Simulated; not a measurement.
The numbers below are computed, except where a source is named.
Dispersion coefficients C6 (hartree bohr^6) between ground-configuration atoms and ions, from the Casimir-Polder integral (3/pi) of alpha_A(iw) alpha_B(iw). Code: a radial shooting solver on a logarithmic mesh with Libxc functionals. Model: scalar-relativistic Kohn-Sham, LB94 model potential, spin-unpolarised, spherical densities, finite nucleus; Fermi nuclear charge, rms radius of each element as measured or else 0.836 A^(1/3) + 0.57 fm. Response by self-consistent Sternheimer equations with the Hartree and adiabatic LDA kernel, the relativistic mass of each level held fixed and spin-orbit coupling left out.

C6      Mg+   Al2+   Si3+    P4+    S5+    Cl6+    Ar7+     K8+
Mg+   86.02
Al2+  45.12  24.49
Si3+  27.24  15.14  9.511
P4+   17.90  10.12  6.438  4.401
S5+   12.45  7.135  4.586  3.160  2.284
Cl6+  9.043  5.236  3.394  2.353  1.710   1.286
Ar7+  6.785  3.963  2.586  1.803  1.316  0.9940  0.7708
K8+   5.224  3.075  2.018  1.414  1.036  0.7852  0.6107  0.4851

Static polarisabilities (bohr^3): Mg+ ([Ne] 3s1) 23.70, Al2+ ([Ne] 3s1) 10.42, Si3+ ([Ne] 3s1) 5.658, P4+ ([Ne] 3s1) 3.458, S5+ ([Ne] 3s1) 2.282, Cl6+ ([Ne] 3s1) 1.589, Ar7+ ([Ne] 3s1) 1.153, K8+ ([Ne] 3s1) 0.8635. The combination rule 2 Ca Cb / ((alpha_b/alpha_a) Ca + (alpha_a/alpha_b) Cb) gives 3.902 for Al2+-Ar7+, against 3.963 from the integral.

Timing: 8 timed runs behind this needed 0.14 to 0.19 s of wall time each (median 0.15 s), on one thread (processor not recorded).
